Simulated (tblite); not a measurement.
C₃H₁₂B₃N₃.
Bonds: C1–C2, C2–B3, B3–N4, N4–B5, B5–N6, N6–C7, N6–B8, B8–N9, B3–N9. Hydrogens: H10, H11, H12 on C1; H13, H14 on C2; H15 on N4; H16 on B5; H17, H18, H19 on C7; H20 on B8; H21 on N9.

Computed with GFN2-xTB (tblite), gas phase: L-BFGS steps from a force-field or distance-geometry start until the largest atomic force falls under 0.01 eV/Å.

Step 37: E = -685.7689 eV
```
atom  x, y, z in Å  |  force x, y, z in eV/Å
C1     -3.0211   -0.5877    0.6918   -0.052  -0.105   0.105
C2     -2.4396    0.2743   -0.4342   -0.049  -0.001   0.146
B3     -0.8618    0.2446   -0.2265   -0.073   0.153  -0.160
N4     -0.0181   -0.4599   -1.1097    0.075   0.053  -0.101
B5      1.3785   -0.5651   -0.9263    0.048   0.014   0.034
N6      1.9623    0.1319    0.1639    0.094  -0.083   0.003
C7      3.4040    0.0859    0.3415    0.084  -0.064   0.054
B8      1.1488    0.7981    1.1159    0.050  -0.031  -0.047
N9     -0.2447    0.8293    0.9023    0.011  -0.235  -0.032
H10    -4.1001   -0.7269    0.6198    0.061   0.062  -0.044
H11    -2.5385   -1.5618    0.6863   -0.115  -0.138  -0.052
H12    -2.7876   -0.1363    1.6568   -0.156   0.016  -0.051
H13    -2.7393   -0.1128   -1.4151   -0.029  -0.002   0.209
H14    -2.8524    1.2808   -0.3436   -0.026   0.011  -0.064
H15    -0.4534   -0.9053   -1.8988    0.056  -0.137  -0.144
H16     2.0387   -1.2376   -1.6208    0.037  -0.013  -0.149
H17     3.7973   -0.8619   -0.0371    0.013   0.143  -0.024
H18     3.6544    0.1554    1.4026    0.028   0.092  -0.089
H19     3.8965    0.9107   -0.1961   -0.113  -0.172   0.127
H20     1.6000    1.2855    2.0731    0.171   0.104   0.190
H21    -0.8330    1.1758    1.6366   -0.115   0.332   0.089
```

Step 38: E = -685.7838 eV
```
atom  x, y, z in Å  |  force x, y, z in eV/Å
C1     -3.0306   -0.5906    0.6954   -0.030  -0.096   0.077
C2     -2.4411    0.2738   -0.4246   -0.072  -0.011   0.106
B3     -0.8653    0.2447   -0.2302    0.056   0.137  -0.043
N4     -0.0205   -0.4662   -1.1076    0.134   0.061  -0.135
B5      1.3800   -0.5585   -0.9360    0.083  -0.034   0.060
N6      1.9641    0.1285    0.1618    0.067  -0.088   0.050
C7      3.4050    0.0817    0.3446    0.137  -0.033   0.043
B8      1.1506    0.7909    1.1193    0.056   0.070  -0.062
N9     -0.2439    0.8348    0.8944    0.166  -0.260  -0.015
H10    -4.1099   -0.7214    0.6158    0.064   0.025  -0.055
H11    -2.5476   -1.5648    0.6861   -0.146  -0.133  -0.040
H12    -2.8061   -0.1456    1.6646   -0.114   0.038  -0.036
H13    -2.7326   -0.1103   -1.4059   -0.097  -0.061   0.122
H14    -2.8573    1.2777   -0.3409   -0.025   0.070  -0.027
H15    -0.4512   -0.9193   -1.8945    0.026  -0.132  -0.159
H16     2.0485   -1.2194   -1.6415   -0.045   0.044  -0.089
H17     3.8100   -0.8623   -0.0306   -0.039   0.114  -0.033
H18     3.6557    0.1558    1.4049   -0.001   0.075  -0.063
H19     3.9011    0.9061   -0.1890   -0.119  -0.140   0.093
H20     1.6139    1.2906    2.0741    0.054  -0.001   0.054
H21    -0.8319    1.1909    1.6219   -0.155   0.353   0.151
```

Step 39: E = -685.7985 eV
```
atom  x, y, z in Å  |  force x, y, z in eV/Å
C1     -3.0390   -0.5952    0.6999    0.000  -0.047   0.024
C2     -2.4429    0.2722   -0.4139   -0.046  -0.003   0.033
B3     -0.8666    0.2473   -0.2357    0.153   0.077   0.085
N4     -0.0201   -0.4690   -1.1098    0.114   0.089  -0.122
B5      1.3815   -0.5538   -0.9432    0.140  -0.073   0.077
N6      1.9663    0.1216    0.1622    0.009  -0.064   0.092
C7      3.4062    0.0783    0.3478    0.107  -0.022   0.037
B8      1.1541    0.7825    1.1239    0.038   0.142  -0.076
N9     -0.2417    0.8349    0.8895    0.260  -0.211   0.019
H10    -4.1172   -0.7154    0.6108    0.022  -0.020  -0.062
H11    -2.5585   -1.5708    0.6857   -0.161  -0.117  -0.017
H12    -2.8248   -0.1528    1.6708   -0.062   0.041   0.013
H13    -2.7288   -0.1099   -1.3945   -0.150  -0.115   0.030
H14    -2.8610    1.2751   -0.3395   -0.031   0.103   0.024
H15    -0.4444   -0.9316   -1.8944   -0.009  -0.112  -0.164
H16     2.0535   -1.2053   -1.6589   -0.084   0.077  -0.046
H17     3.8194   -0.8591   -0.0276   -0.035   0.018  -0.042
H18     3.6556    0.1597    1.4054    0.003   0.040   0.017
H19     3.8993    0.9013   -0.1816   -0.069  -0.026   0.007
H20     1.6269    1.2919    2.0779   -0.045  -0.090  -0.070
H21    -0.8269    1.2151    1.6076   -0.155   0.312   0.143
```

Step 40: E = -685.8121 eV
```
atom  x, y, z in Å  |  force x, y, z in eV/Å
C1     -3.0488   -0.6019    0.7043    0.023   0.021  -0.035
C2     -2.4446    0.2687   -0.4027    0.008   0.019  -0.044
B3     -0.8653    0.2479   -0.2382    0.192  -0.007   0.175
N4     -0.0195   -0.4738   -1.1129    0.136   0.121  -0.059
B5      1.3858   -0.5475   -0.9508    0.102  -0.107   0.040
N6      1.9704    0.1160    0.1616   -0.053  -0.034   0.094
C7      3.4089    0.0749    0.3522    0.040  -0.015   0.035
B8      1.1600    0.7788    1.1240    0.028   0.166  -0.038
N9     -0.2362    0.8341    0.8885    0.209  -0.108   0.031
H10    -4.1257   -0.7103    0.6025   -0.029  -0.056  -0.061
H11    -2.5753   -1.5812    0.6867   -0.157  -0.075   0.007
H12    -2.8458   -0.1585    1.6753   -0.014   0.018   0.061
H13    -2.7287   -0.1110   -1.3834   -0.167  -0.139  -0.020
H14    -2.8601    1.2737   -0.3356   -0.034   0.080   0.069
H15    -0.4394   -0.9513   -1.8923   -0.015  -0.053  -0.126
H16     2.0590   -1.1821   -1.6841   -0.104   0.092   0.006
H17     3.8236   -0.8579   -0.0240    0.007  -0.074  -0.039
H18     3.6498    0.1632    1.4092    0.036   0.000   0.075
H19     3.9009    0.8959   -0.1728   -0.014   0.081  -0.069
H20     1.6389    1.2909    2.0791   -0.101  -0.132  -0.148
H21    -0.8170    1.2484    1.5958   -0.092   0.200   0.047
```

Problem. Estimate the geometry and energy of step 41. (The exact step hangs on the optimiser's Hessian estimate; all steps are aligned on step 40, rigid shifts and turns removed.)

Solution. E = -685.8233 eV, largest force 0.230 eV/Å
```
atom  x, y, z in Å  |  force x, y, z in eV/Å
C1     -3.0566   -0.6070    0.7081    0.026   0.072  -0.062
C2     -2.4446    0.2658   -0.3937    0.066   0.027  -0.094
B3     -0.8601    0.2481   -0.2381    0.123  -0.093   0.170
N4     -0.0151   -0.4755   -1.1166    0.042   0.145   0.011
B5      1.3889   -0.5462   -0.9541    0.118  -0.081   0.045
N6      1.9732    0.1071    0.1643   -0.079   0.001   0.060
C7      3.4106    0.0727    0.3561   -0.023  -0.029   0.023
B8      1.1662    0.7772    1.1227    0.016   0.103  -0.019
N9     -0.2286    0.8319    0.8885    0.073   0.054   0.069
H10    -4.1326   -0.7063    0.5940   -0.059  -0.068  -0.054
H11    -2.5926   -1.5912    0.6881   -0.137  -0.033   0.024
H12    -2.8641   -0.1640    1.6813    0.018  -0.011   0.064
H13    -2.7297   -0.1153   -1.3739   -0.155  -0.127  -0.028
H14    -2.8601    1.2729   -0.3308   -0.014   0.031   0.088
H15    -0.4295   -0.9626   -1.8939   -0.039  -0.005  -0.094
H16     2.0580   -1.1637   -1.7016   -0.048   0.048  -0.002
H17     3.8268   -0.8559   -0.0238    0.051  -0.126  -0.017
H18     3.6440    0.1683    1.4125    0.082  -0.040   0.111
H19     3.8956    0.8946   -0.1673    0.043   0.159  -0.122
H20     1.6463    1.2817    2.0790   -0.088  -0.092  -0.125
H21    -0.8052    1.2843    1.5814   -0.016   0.065  -0.049
```

The energy changes by -0.0112 eV. The first-order estimate −F·Δx gives -0.0163 eV and the mean of the old and new forces, exact on a quadratic surface, -0.0111 eV. The step makes an angle of 70° with the force vector and moves no atom by more than 0.040 Å.

What follows is the cost of the whole relaxation. The run took 1.1 s on one thread, Arm Neoverse N1 (aarch64), no GPU, on a shared host.
